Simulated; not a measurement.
A set of 12 reactions (redistribution), with CCSD(T)/CBS values in kJ/mol:

```csv
reaction,ΔE
`[CH3][GeH]([F])[Br]` + `CO[SiH](O)C=O` → `[CH3][GeH]([F])[CH]=O` + `CO[SiH](O)Br`,-9.7
`[F][GeH]([SH])[Cl]` + `C[O][AlH][SiH2]S` → `C[O][Ge]([F])([SH])[Cl]` + `[AlH2][SiH2]S`,99.3
`BCBO` + `COB(O)Cl` → `BCBCl` + `COB(O)O`,1.6
`[OH][GeH]([F])[CH2]Cl` + `N[CH2][GeH2][NH2]` → `N[CH2][GeH]([OH])[F]` + `[NH2][GeH2][CH2]Cl`,-9.5
`S[SiH](S)Cl` + `O[SiH2]S[Si](F)(Cl)Cl` → `O[SiH](S)S` + `F[Si](Cl)(Cl)S[SiH2]Cl`,0.3
`N[SiH](O)C=S` + `N[SiH2]S[SiH3]` → `N[SiH2]S[SiH](N)O` + `[SiH3]C=S`,-18.0
`C[SiH]([AlH2])N[SiH3]` + `N[SiH](N)Cl` → `C[SiH]([AlH2])Cl` + `N[SiH](N)N[SiH3]`,7.8
`P[SiH]1CS1` + `[F][AlH][F]` → `[F][AlH][PH2]` + `F[SiH]1CS1`,35.0
`CC(C)(C)[O][Ga]([Cl])[Cl]` + `O=C=[N][AlH2]` → `O=C=[N][Ga]([Cl])[Cl]` + `CC(C)(C)[O][AlH2]`,-2.7
`S[SiH2]BCl` + `[F][GeH]([F])[GeH3]` → `FB[SiH2]S` + `[F][GeH]([Cl])[GeH3]`,-47.7
`NB(S)Br` + `F[Si]Cl` → `NB(Cl)Br` + `F[Si]S`,20.8
`N[SiH2]P` + `CCOBCl` → `CCO[SiH2]P` + `NBCl`,-37.6
```

Gas-phase electronic energies from the program, PBE0-D4/def2-TZVP geometries. CCSD(T)/CBS adds triple-zeta CCSD(T) − MP2 to the extrapolated MP2 energy (def2 sets, frozen cores). This one scheme is used for every species. Functionals use def2-TZVPP. B3LYP here is the variant with VWN-RPA as its local correlation; programs differ in this. For Br, Ga, Ge outer-core shells are correlated without core-valence functions, which leaves a few kJ/mol of doubt a bond. Scalar relativity is left out up to krypton. Each species was taken in one conformer, which may not be the lowest. Close contacts that the SMILES don't draw, and that count in the energies: H···Al 2.00 Å in `C[SiH]([AlH2])N[SiH3]`.

(1) Give the mean, mean absolute and largest difference (level minus CCSD(T)/CBS, kJ/mol) for: r2SCAN-D4, B3LYP-D4, ωB97X-V, ωB97M-V, B2PLYP, PBE, r2SCAN, HF/def2-TZVPP, MP2/def2-TZVPP, CCSD/def2-TZVPP, CCSD(T)/def2-TZVPP, HF/def2-QZVPP, MP2/def2-QZVPP, HF/CBS(def2). (Best estimate.)

The largest T1 diagnostic in the set is 0.016, for `O=C=[N][AlH2]` (customary mark 0.02).

CCSD(T)/CBS is a level of theory with its own doubt, and the functionals carry their triple-zeta basis error, so these figures describe this set and don't rank the functionals.

Results:

(1) Computed: 
| level | mean | mean absolute | largest |
| --- | --- | --- | --- |
| r2SCAN-D4 | 0.0 | 2.2 | 5.3 |
| B3LYP-D4 | -0.3 | 2.0 | 4.8 |
| ωB97X-V | -0.3 | 1.3 | -4.4 |
| ωB97M-V | 0.0 | 1.7 | -4.6 |
| B2PLYP | -0.1 | 1.8 | 4.1 |
| PBE | 0.5 | 2.6 | 5.5 |
| r2SCAN | 0.0 | 2.1 | 4.8 |
| HF/def2-TZVPP | -3.5 | 7.7 | -17.7 |
| MP2/def2-TZVPP | 0.4 | 1.3 | 5.1 |
| CCSD/def2-TZVPP | -0.8 | 1.9 | -4.1 |
| CCSD(T)/def2-TZVPP | -0.4 | 0.9 | -4.0 |
| HF/def2-QZVPP | -3.1 | 7.5 | -17.4 |
| MP2/def2-QZVPP | 0.8 | 1.5 | 5.8 |
| HF/CBS(def2) | -3.1 | 7.5 | -17.4 |

Wall times of runs on species here (3 to 17 atoms): PBE0-D4/def2-TZVPP single point (48 runs), 0.86 to 15 s each on 2 to 4 threads, plus one NVIDIA H100 GPU for 7 of the runs; B97M-V/def2-TZVPP single point (31 runs), 2.1 to 19 s each on 2 to 4 threads, plus one NVIDIA H100 GPU for 2 of the runs; MP2/def2-QZVPP single point (43 runs), 4.5 to 47 s each on 2 to 4 threads, plus one NVIDIA H100 GPU for 9 of the runs; PBE0-D4/def2-TZVP vibrational analysis (29 runs), 9.5 s to 3.9 min each on 2 to 4 threads, plus one NVIDIA H100 GPU for one of the runs. They ran on various AMD EPYC, Arm Neoverse and Intel Xeon processors (where recorded). Some hosts and some GPUs were shared, so the times are rough. The program was a development build.
